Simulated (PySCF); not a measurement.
CH8ClNSi2 (SMILES C[SiH2]N[SiH2]Cl), singlet, geometry from GFN2-xTB; PBE0/6-31G, ddCOSMO(methanol) run with PySCF.

The PySCF input:
```python
from pyscf import gto, scf, dft, solvent

mol = gto.Mole()
mol.atom = '''
    Si    1.231277    0.047839   -0.794386
    Cl    1.413026    1.294288    0.773280
    N     0.079500   -1.181379   -0.427625
    Si   -1.496351   -1.091981    0.316971
    C    -2.272579    0.574548   -0.126650
    H     0.791324    0.858466   -1.927417
    H     2.509176   -0.614555   -1.030011
    H     0.382903   -2.118003   -0.633340
    H    -1.365368   -1.230503    1.773673
    H    -2.248678   -2.221459   -0.241706
    H    -3.272216    0.662090    0.287933
    H    -1.680809    1.396835    0.264843
    H    -2.347758    0.704597   -1.202636
'''
mol.basis = '6-31g'
mol.charge = 0
mol.spin = 0
mol.verbose = 4
mol.build()

mf = dft.RKS(mol)
mf.xc = 'pbe0'
mf = mf.ddCOSMO()
mf.with_solvent.eps = 32.613
mf.kernel()
mf.analyze()
```

It wrote (shortened):

```
PySCF version 2.14.0

[INPUT] verbose = 4
[INPUT] num. atoms = 13
[INPUT] num. electrons = 66
[INPUT] charge = 0
[INPUT] spin (= nelec alpha-beta = 2S) = 0
[INPUT] symmetry False subgroup None
[INPUT] Mole.unit = angstrom
[INPUT] Symbol           X                Y                Z      unit          X                Y                Z       unit  Magmom
[INPUT]  1 Si     1.231277000000   0.047839000000  -0.794386000000 AA    2.326776313476   0.090402608073  -1.501171977189 Bohr   0.0
[INPUT]  2 Cl     1.413026000000   1.294288000000   0.773280000000 AA    2.670232146890   2.445849846311   1.461287417604 Bohr   0.0
[INPUT]  3 N      0.079500000000  -1.181379000000  -0.427625000000 AA    0.150233226903  -2.232482759313  -0.808094134017 Bohr   0.0
[INPUT]  4 Si    -1.496351000000  -1.091981000000   0.316971000000 AA   -2.827693576219  -2.063545023229   0.598988379430 Bohr   0.0
[INPUT]  5 C     -2.272579000000   0.574548000000  -0.126650000000 AA   -4.294551906438   1.085738365417  -0.239333813676 Bohr   0.0
[INPUT]  6 H      0.791324000000   0.858466000000  -1.927417000000 AA    1.495385635795   1.622265627251  -3.642290257831 Bohr   0.0
[INPUT]  7 H      2.509176000000  -0.614555000000  -1.030011000000 AA    4.741655438332  -1.161340638482  -1.946438695289 Bohr   0.0
[INPUT]  8 H      0.382903000000  -2.118003000000  -0.633340000000 AA    0.723581802274  -4.002445601007  -1.196839143732 Bohr   0.0
[INPUT]  9 H     -1.365368000000  -1.230503000000   1.773673000000 AA   -2.580171579245  -2.325313665456   3.351756204536 Bohr   0.0
[INPUT] 10 H     -2.248678000000  -2.221459000000  -0.241706000000 AA   -4.249385562335  -4.197949106950  -0.456758142664 Bohr   0.0
[INPUT] 11 H     -3.272216000000   0.662090000000   0.287933000000 AA   -6.183592060420   1.251168769813   0.544114512224 Bohr   0.0
[INPUT] 12 H     -1.680809000000   1.396835000000   0.264843000000 AA   -3.176268677704   2.639635591207   0.500480736008 Bohr   0.0
[INPUT] 13 H     -2.347758000000   0.704597000000  -1.202636000000 AA   -4.436619626757   1.331495358190  -2.272652667542 Bohr   0.0

nuclear repulsion = 365.407586411384
number of shells = 47
number of NR pGTOs = 214
number of NR cGTOs = 73
basis = 6-31g
ecp = {}

******** <class 'pyscf.solvent._attach_solvent.ddCOSMORKS'> ********
method = ddCOSMORKS
initial guess = minao
damping factor = 0
level_shift factor = 0
DIIS = <class 'pyscf.scf.diis.CDIIS'>
diis_start_cycle = 1
diis_space = 8
diis_damp = 0
SCF conv_tol = 1e-09
SCF conv_tol_grad = None
SCF max_cycles = 50
direct_scf = True
direct_scf_tol = 1e-13
XC library pyscf.dft.libxc version 7.1.2
    S. Lehtola, C. Steigemann, M. J. T. Oliveira, and M. A. L. Marques,  SoftwareX 7, 1–5 (2018)
XC functionals = pbe0
    C. Adamo and V. Barone,  J. Chem. Phys. 110, 6158 (1999)
    M. Ernzerhof and G. E. Scuseria,  J. Chem. Phys. 110, 5029 (1999)
radial grids:
    Treutler-Ahlrichs [JCP 102, 346 (1995); DOI:10.1063/1.469408] (M4) radial grids

becke partition: Becke, JCP 88, 2547 (1988); DOI:10.1063/1.454033
pruning grids: <function nwchem_prune>
grids dens level: 3
symmetrized grids: False
atomic radii adjust function: <function treutler_atomic_radii_adjust>
small_rho_cutoff = 0
******** <class 'pyscf.solvent.ddcosmo.ddCOSMO'> ********
lebedev_order = 17 (110 grids per sphere)
lmax = 6
eta = 0.1
eps = 32.613
frozen = False
equilibrium_solvation = False
radial grids:
    Treutler-Ahlrichs [JCP 102, 346 (1995); DOI:10.1063/1.469408] (M4) radial grids

becke partition: Becke, JCP 88, 2547 (1988); DOI:10.1063/1.454033
pruning grids: <function nwchem_prune>
grids dens level: 3
symmetrized grids: False
atomic radii adjust function: <function treutler_atomic_radii_adjust>
Set gradient conv threshold to 3.16228e-05
Initial guess from minao.
tot grids = 163728
tot grids = 163724
ddCOSMO E_diel = -0.000280923786603899
Solvent Energy = -0.000280923786603899
init E= -1136.58202381624
  HOMO = -0.290971876508248  LUMO = -0.00271103978119225  gap/eV = 7.84398
ddCOSMO E_diel = -0.00815125708747333
Solvent Energy = -0.00815125708747333
cycle= 1 E= -1136.18543333036  delta_E= 0.397  |g|= 0.524  |ddm|= 3.19
  HOMO = -0.19048656039094  LUMO = 0.0313266695132597  gap/eV = 6.03585
ddCOSMO E_diel = -0.00500531685540555
Solvent Energy = -0.00500531685540555
cycle= 2 E= -1136.14994703064  delta_E= 0.0355  |g|= 0.66  |ddm|=  1.2
  HOMO = -0.272506339107408  LUMO = 0.0246011449707833  gap/eV = 8.08471
ddCOSMO E_diel = -0.00541825110926406
Solvent Energy = -0.00541825110926406
cycle= 3 E= -1136.25382169892  delta_E= -0.104  |g|= 0.0862  |ddm|=  0.7
  HOMO = -0.260836360163606  LUMO = 0.0276627057376255  gap/eV = 7.85046
ddCOSMO E_diel = -0.00587443689149359
Solvent Energy = -0.00587443689149359
cycle= 4 E= -1136.25571569867  delta_E= -0.00189  |g|= 0.0177  |ddm|= 0.116
  HOMO = -0.261069974314507  LUMO = 0.028513226421611  gap/eV = 7.87996
ddCOSMO E_diel = -0.00584944520211783
Solvent Energy = -0.00584944520211783
cycle= 5 E= -1136.25579343498  delta_E= -7.77e-05  |g|= 0.00497  |ddm|= 0.0211
  HOMO = -0.261281313048096  LUMO = 0.0282954397503099  gap/eV = 7.87978
ddCOSMO E_diel = -0.0058278675259333
Solvent Energy = -0.0058278675259333
cycle= 6 E= -1136.25580083413  delta_E= -7.4e-06  |g|= 0.000892  |ddm|= 0.00699
  HOMO = -0.261364207758144  LUMO = 0.0282364231497567  gap/eV = 7.88043
ddCOSMO E_diel = -0.00583353779408888
Solvent Energy = -0.00583353779408888
cycle= 7 E= -1136.25580106671  delta_E= -2.33e-07  |g|= 0.000173  |ddm|= 0.0015
  HOMO = -0.261357942517022  LUMO = 0.0282565325755584  gap/eV = 7.88081
ddCOSMO E_diel = -0.00583246385481083
Solvent Energy = -0.00583246385481083
cycle= 8 E= -1136.25580107687  delta_E= -1.02e-08  |g|= 1.06e-05  |ddm|= 0.000303
  HOMO = -0.261358541368166  LUMO = 0.0282552605916726  gap/eV = 7.88079
ddCOSMO E_diel = -0.00583253012583456
Solvent Energy = -0.00583253012583456
cycle= 9 E= -1136.25580107692  delta_E= -5.14e-11  |g|= 1.46e-06  |ddm|= 2.95e-05
  HOMO = -0.261358105863732  LUMO = 0.0282554587701331  gap/eV = 7.88079
ddCOSMO E_diel = -0.00583253448583944
Solvent Energy = -0.00583253448583944
Extra cycle  E= -1136.25580107693  delta_E= -6.82e-13  |g|= 1.45e-06  |ddm|= 4.06e-06
converged SCF energy = -1136.25580107693
**** SCF Summaries ****
Total Energy =                       -1136.255801076925081
Nuclear Repulsion Energy =             365.407586411383534
One-electron Energy =                -2295.945576106791123
Two-electron Energy =                  794.288021152968099
Two-electron Coulomb Energy =          879.339546830369045
DFT Exchange-Correlation Energy =      -85.051525677400988
HOMO-LUMO gap [eV] =                     7.880786503880311
**** MO energy ****
MO #1   energy= -101.689177415567  occ= 2
MO #2   energy= -66.3063917994995  occ= 2
MO #3   energy= -66.2651248037371  occ= 2
MO #4   energy= -14.3726232725725  occ= 2
MO #5   energy= -10.2085101594591  occ= 2
MO #6   energy= -9.52593970445215  occ= 2
MO #7   energy= -7.25907345020573  occ= 2
MO #8   energy= -7.25143496566039  occ= 2
MO #9   energy= -7.25106210770433  occ= 2
MO #10  energy= -5.3959248084401   occ= 2
MO #11  energy= -5.35180927938506  occ= 2
MO #12  energy= -3.73134138178568  occ= 2
MO #13  energy= -3.72766758214903  occ= 2
MO #14  energy= -3.72647993694641  occ= 2
MO #15  energy= -3.68585145282045  occ= 2
MO #16  energy= -3.68439563680403  occ= 2
MO #17  energy= -3.68385541496081  occ= 2
MO #18  energy= -0.885227848167526 occ= 2
MO #19  energy= -0.854566482206168 occ= 2
MO #20  energy= -0.720151962828511 occ= 2
MO #21  energy= -0.579336390430292 occ= 2
MO #22  energy= -0.538956341242246 occ= 2
MO #23  energy= -0.473132975726209 occ= 2
MO #24  energy= -0.42942301081467  occ= 2
MO #25  energy= -0.419854893678928 occ= 2
MO #26  energy= -0.413194996269441 occ= 2
MO #27  energy= -0.404104636875055 occ= 2
MO #28  energy= -0.379929944669057 occ= 2
MO #29  energy= -0.356730605789632 occ= 2
MO #30  energy= -0.342598797901599 occ= 2
MO #31  energy= -0.331648947288812 occ= 2
MO #32  energy= -0.327003892356772 occ= 2
MO #33  energy= -0.261358105863732 occ= 2
MO #34  energy= 0.0282554587701331 occ= 0
MO #35  energy= 0.0440353502038913 occ= 0
MO #36  energy= 0.0698276375665323 occ= 0
MO #37  energy= 0.0848316740639321 occ= 0
MO #38  energy= 0.112983150340983  occ= 0
MO #39  energy= 0.125772392813226  occ= 0
MO #40  energy= 0.145705002612153  occ= 0
MO #41  energy= 0.153091597569294  occ= 0
 ** Mulliken pop on meta-lowdin orthogonal AOs  **
 ** Mulliken pop  **
 ** Mulliken atomic charges  **
charge of    0Si =      0.66348
charge of    1Cl =     -0.31601
charge of    2N =     -0.77289
charge of    3Si =      0.64645
charge of    4C =     -0.57793
charge of    5H =     -0.07394
charge of    6H =     -0.05347
charge of    7H =      0.25337
charge of    8H =     -0.09492
charge of    9H =     -0.07710
charge of   10H =      0.13686
charge of   11H =      0.13233
charge of   12H =      0.13378
Dipole moment(X, Y, Z, Debye): -0.73631, -1.98799, -2.22542
```
